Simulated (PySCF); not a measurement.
C2H6Cd (SMILES [CH3][Cd][CH3]), singlet, at a GFN2-xTB geometry (such geometries of metal compounds can be far from the true shape) (core potentials on Cd).

PySCF was given this input:
```python
from pyscf import gto, scf, dft

mol = gto.M(
    atom='''
Cd   -0.008357    0.006779   -0.009003
C     1.729108    0.261992   -1.355271
H     2.438735   -0.556412   -1.227355
H     2.252224    1.195480   -1.145456
H     1.421098    0.278221   -2.400936
C    -1.688920   -0.294590    1.398563
H    -2.217754   -1.223441    1.182589
H    -2.408162    0.522432    1.337625
H    -1.326123   -0.346079    2.425912
''',
    basis='def2-sv(p)',
    ecp={'Cd': 'def2-sv(p)'},
    charge=0,
    spin=0,
    verbose=4,
)

mf = dft.RKS(mol)
mf.xc = 'pbe'
mf.kernel()
```

**Question.** Give the Mulliken (on the basis functions themselves) charges in atom order at the level PBE/def2-SV(P) in PySCF.

**Answer.** Cd1 0.46, C2 -0.62, H3 0.13, H4 0.13, H5 0.13, C6 -0.62, H7 0.13, H8 0.13, H9 0.13

**Question.** Estimate the nuclear repulsion energy that PBE/def2-SV(P) returns for this input.

**Answer.** 108.4413 Eh

**Question.** What is the computed HOMO-LUMO gap (PBE/def2-SV(P))?

**Answer.** 4.87 eV

**Question.** Predict the HOMO energy from PBE/def2-SV(P).

**Answer.** -5.63 eV

**Question.** Estimate the number of basis functions that PBE/def2-SV(P) returns for this input.

**Answer.** 64

**Question.** What dipole moment does PBE/def2-SV(P) give?

**Answer.** 0.05 D. It comes from the slight C-Cd-C bend in this geometry; with a linear C-Cd-C axis and symmetric methyl groups the dipole is zero.
